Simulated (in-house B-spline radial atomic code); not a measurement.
Ionisation energies along the 52-electron series, configuration [Kr] 4d10 4f6, as differences of self-consistent energies. Dirac energy differences include first-order Breit, QED and recoil terms. NIST's values go from ground level to ground level; the uncertainty of those that are theory runs from under 0.1 % in few-electron ions to several per cent in heavy many-electron ones. Computed with a B-spline radial code for spherical atoms: Dirac-Hartree-Fock, average of the configuration, finite nuclei.

```json
{"ion": "Am43+", "configuration after": "[Kr] 4d10 4f5", "ionisation energy (eV)": "2088.9", "IE/(q+1)² (eV)": "1.079", "Breit and QED recoil part (eV)": "-0.3725", "tabulated value (eV)": "2070", "tabulated kind": "tabulated theory", "computed minus tabulated (eV)": "18.9"}
{"ion": "Cm44+", "configuration after": "[Kr] 4d10 4f5", "ionisation energy (eV)": "2177.1", "IE/(q+1)² (eV)": "1.0751", "Breit and QED recoil part (eV)": "-0.41418", "tabulated value (eV)": "2160", "tabulated kind": "tabulated theory", "computed minus tabulated (eV)": "17.1"}
{"ion": "Bk45+", "configuration after": "[Kr] 4d10 4f5", "ionisation energy (eV)": "2267.0", "IE/(q+1)² (eV)": "1.0714", "Breit and QED recoil part (eV)": "-0.45804", "tabulated value (eV)": "2240", "tabulated kind": "tabulated theory", "computed minus tabulated (eV)": "27.0"}
{"ion": "Cf46+", "configuration after": "[Kr] 4d10 4f5", "ionisation energy (eV)": "2358.6", "IE/(q+1)² (eV)": "1.0677", "Breit and QED recoil part (eV)": "-0.50408", "tabulated value (eV)": "2320", "tabulated kind": "tabulated theory", "computed minus tabulated (eV)": "38.6"}
{"ion": "Es47+", "configuration after": "[Kr] 4d10 4f5", "ionisation energy (eV)": "2452.0", "IE/(q+1)² (eV)": "1.0642", "Breit and QED recoil part (eV)": "-0.55233", "tabulated value (eV)": "2410", "tabulated kind": "tabulated theory", "computed minus tabulated (eV)": "42.0"}
{"ion": "Fm48+", "configuration after": "[Kr] 4d10 4f5", "ionisation energy (eV)": "2547.0", "IE/(q+1)² (eV)": "1.0608", "Breit and QED recoil part (eV)": "-0.60285", "tabulated value (eV)": "2490", "tabulated kind": "tabulated theory", "computed minus tabulated (eV)": "57.0"}
{"ion": "Md49+", "configuration after": "[Kr] 4d10 4f5", "ionisation energy (eV)": "?", "IE/(q+1)² (eV)": "?", "Breit and QED recoil part (eV)": "?", "tabulated value (eV)": "?", "tabulated kind": "tabulated theory", "computed minus tabulated (eV)": "?"}
{"ion": "No50+", "configuration after": "[Kr] 4d10 4f5", "ionisation energy (eV)": "?", "IE/(q+1)² (eV)": "?", "Breit and QED recoil part (eV)": "?", "tabulated value (eV)": "?", "tabulated kind": "tabulated theory", "computed minus tabulated (eV)": "?"}
{"ion": "Lr51+", "configuration after": "[Kr] 4d10 4f5", "ionisation energy (eV)": "2842.4", "IE/(q+1)² (eV)": "1.0512", "Breit and QED recoil part (eV)": "-0.76842", "tabulated value (eV)": "2780", "tabulated kind": "tabulated theory", "computed minus tabulated (eV)": "62.4"}
```

(1) Fill in the row of Md49+.

(2) Fill in the row of No50+.

Where a p, d or f electron is removed, the computed value is a mean over both j, so part of the spin-orbit splitting enters the gap to the tabulated one, beside averaging over terms, missing correlation and the tabulated value's own uncertainty.

## Answers

(1) ionisation energy (eV): 2643.8; IE/(q+1)² (eV): 1.0575; Breit and QED recoil part (eV): -0.65567; tabulated value (eV): 2580; computed minus tabulated (eV): 63.8.

(2) ionisation energy (eV): 2742.2; IE/(q+1)² (eV): 1.0543; Breit and QED recoil part (eV): -0.71083; tabulated value (eV): 2680; computed minus tabulated (eV): 62.2.

Run times: 18 timed runs behind this took 0.55 to 1.9 s of wall time each (median 0.82 s), on one thread (processor not recorded).
